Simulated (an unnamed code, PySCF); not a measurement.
H2F2GeO2 (SMILES [OH][Ge]([OH])([F])[F]), singlet, geometry from GFN2-xTB, with bond 7-3 at 1.4 times its length. Base run: CASSCF(2,2)/6-31G (PySCF).

Input for PySCF:
```python
from pyscf import gto, scf, mcscf
import numpy

mol = gto.Mole()
mol.atom = '''
    O    -0.641105    1.546265   -0.320872
    Ge    0.022840    0.038323   -0.000841
    O     1.670887    0.181634    0.282939
    F    -0.292696   -1.061950   -1.279305
    F    -0.769685   -0.720649    1.318438
    H    -1.580830    1.604800   -0.501111
    H     2.374043   -0.927976    0.557835
'''
mol.basis = '6-31g'
mol.charge = 0
mol.spin = 0
mol.verbose = 4
mol.build()

mf = scf.RHF(mol)
mf.kernel()
mc = mcscf.CASSCF(mf, 2, 2)
mc.fix_spin_(ss=0.0)
mc.kernel()
occ = numpy.linalg.eigvalsh(mc.fcisolver.make_rdm1(mc.ci, mc.ncas, mc.nelecas))[::-1]
ss = mc.fcisolver.spin_square(mc.ci, mc.ncas, mc.nelecas)[0]
print('natural occupations', occ.round(4), ' <S^2>', round(ss, 4))
```

Programs used: unnamed code, PySCF; a row that names a program was run with it.

Each row names what was changed in the base input (with any setting that the change needs).

```
change                                            ΔE vs base (kcal/mol)                           natural occupations  <S^2> of the state        outcome
------------------------------------------------  ---------------------  --------------------------------------------  ------------------  -------------
base                                                              0.000                                     2.00 0.00                0.00      converged
fix_spin_ = off                                                       -                                             -                   -  not converged
active space = 8 electrons, 9 orbitals                            -74.3  1.98 1.98 1.97 1.93 0.07 0.03 0.02 0.02 0.00                0.00      converged
orbitals = fixed (CASCI)                                          0.552                                     2.00 0.00                0.00      converged
active space = 6 electrons, 8 orbitals                              [?]                                           [?]                0.00      converged
orbitals = fixed (CASCI); correction = SC-NEVPT2                 -477.8                                     2.00 0.00                0.00      converged
active space = 8 electrons, 8 orbitals                                -                                             -                   -  not converged
code = unnamed                                                    -23.81                                             -                   -      converged
start = MP2 natural orbitals                                        [?]                                           [?]                0.00      converged
correction = SC-NEVPT2                                           -475.0                                     2.00 0.00                0.00      converged
active space = 4 electrons, 4 orbitals                           -41.18                           1.98 1.94 0.06 0.02                0.00      converged
```

### Question
Complete the blanks.

### Answer

- active space = 6 electrons, 8 orbitals, ΔE vs base (kcal/mol): -72.0
- active space = 6 electrons, 8 orbitals, natural occupations: 1.98 1.97 1.93 0.07 0.03 0.02 0.00 0.00
- start = MP2 natural orbitals, ΔE vs base (kcal/mol): -22.59
- start = MP2 natural orbitals, natural occupations: 1.93 0.07

Active orbitals are taken around the Fermi level unless the row says otherwise; CASSCF can end in different local minima, and two programs can end on different orbitals. State-averaged rows give the lowest state.
